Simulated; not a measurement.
Results of a calculation; reference values are marked as such.
Sm3+, 59 electrons, occupied as [Xe] 4f5. Code: a radial shooting solver on a logarithmic mesh with Libxc functionals. Model: scalar-relativistic Kohn-Sham, RPBE, spin-polarised, spherical densities, finite nucleus; open shells are filled with parallel spins first (spin-orbit coupling, left out, can overturn this in heavy ions); Fermi nuclear charge, rms radius 5.0819 fm.

Local quantities along the radius. ELF = 1/(1 + alpha^2) is the electron localisation function; alpha = (tau - tau_W)/tau_unif compares the Pauli kinetic energy density with that of the uniform gas (summed over spins). tau is taken from the large components.

r (bohr)    ELF    alpha
0.001246  0.999  0.02430
0.001662  0.999  0.02546
0.002217  0.999  0.02763
0.002981  0.999  0.03141
0.003976  0.999  0.03758
0.005303  0.998  0.04809
0.007073  0.996  0.06696
0.009433  0.989   0.1037
0.01258   0.968   0.1824
0.01678   0.882   0.3659
0.02238   0.621   0.7809
0.03009   0.349    1.365
0.04014   0.384    1.266
0.05353   0.636   0.7564
0.0714    0.745   0.5856
0.09523   0.562   0.8820
0.127     0.336    1.406
0.1694    0.566   0.8755
0.2259    0.749   0.5784
0.3038    0.429    1.154
0.4051    0.274    1.628
0.5404    0.711   0.6368
0.7207    0.638   0.7530
0.9613    0.321    1.453
1.282     0.493    1.014
1.71      0.705   0.6472
2.281     0.504   0.9929
3.066     0.086    3.261
4.09      0.002    22.54
5.455     0.000    419.0

On this mesh the ELF has minima near r = 0.035, 0.13, 0.35, 0.96 bohr, which separate the shells, and maxima near 0.071 (0.74), 0.23 (0.75), 0.62 (0.73), 1.7 (0.70).

Cost: the calculation behind this took 0.27 s of wall time on one thread (processor not recorded).
